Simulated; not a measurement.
Question: Fl7+, configuration [Xe] 4f14 5d10 5f14 6s1 6p6 6d8 (not the ground configuration). Method: scalar-relativistic Kohn-Sham, PBE, spin-polarised, spherical densities, finite nucleus; open shells are filled with parallel spins first (spin-orbit coupling, left out, can overturn this in heavy ions); Fermi nuclear charge, rms radius 6.1 fm (estimated from 0.836 A^(1/3) + 0.57 fm); computed with a radial shooting solver on a logarithmic mesh with Libxc functionals. Some entries of the table are withheld. Estimate them.

orbital,occ.,eigenvalue (Ry),r(max) (bohr),<r^2> (bohr^2)
1s up,1,-14841.38,0.005008,0.0001318
1s down,1,-14841.36,0.005008,0.0001318
2s up,1,-3054.645,0.03307,0.001911
2s down,1,-3054.628,0.03307,0.001911
2p up,3,-2266.023,0.03107,0.002034
2p down,3,-2266.008,0.03107,0.002034
3s up,1,-827.6688,0.09615,0.01249
3s down,1,-827.6575,0.09615,0.01249
3p up,3,-617.8553,0.1054,0.01526
3p down,3,-617.8443,0.1054,0.01526
3d up,5,-495.2363,0.08758,0.01310
3d down,5,-495.2223,0.08758,0.01310
4s up,1,-243.7525,0.2134,0.05574
4s down,1,-243.7343,0.2134,0.05574
4p up,3,-175.9268,0.2406,0.07156
4p down,3,-175.9083,0.2406,0.07156
4d up,5,-129.3150,0.2436,0.07730
4d down,5,-129.2940,0.2436,0.07729
4f up,7,-86.70704,0.2049,0.06953
4f down,7,-86.68707,0.2049,0.06952
5s up,1,-69.67752,0.4242,0.2134
5s down,1,-69.64211,0.4243,0.2134
5p up,3,-46.99472,0.4887,0.2893
5p down,3,-46.95935,0.4887,0.2891
5d up,5,-29.88474,0.5367,0.3687
5d down,5,-29.83897,0.5365,0.3680
6s up,1,(1),0.8319,0.8511
6s down,0,(2),0.8307,0.8487
5f up,7,-14.28580,0.5869,0.5140
5f down,7,-14.21639,0.5863,0.5111
6p up,3,-12.45368,1.005,1.285
6p down,3,-12.30027,1.004,1.285
6d up,5,-7.59016,1.232,2.061
6d down,3,-7.44516,1.233,2.079

Answer: 
(1) 6s up eigenvalue (Ry): -18.87938
(2) 6s down eigenvalue (Ry): -18.74956

The run behind this took 0.56 s on one thread (processor not recorded).
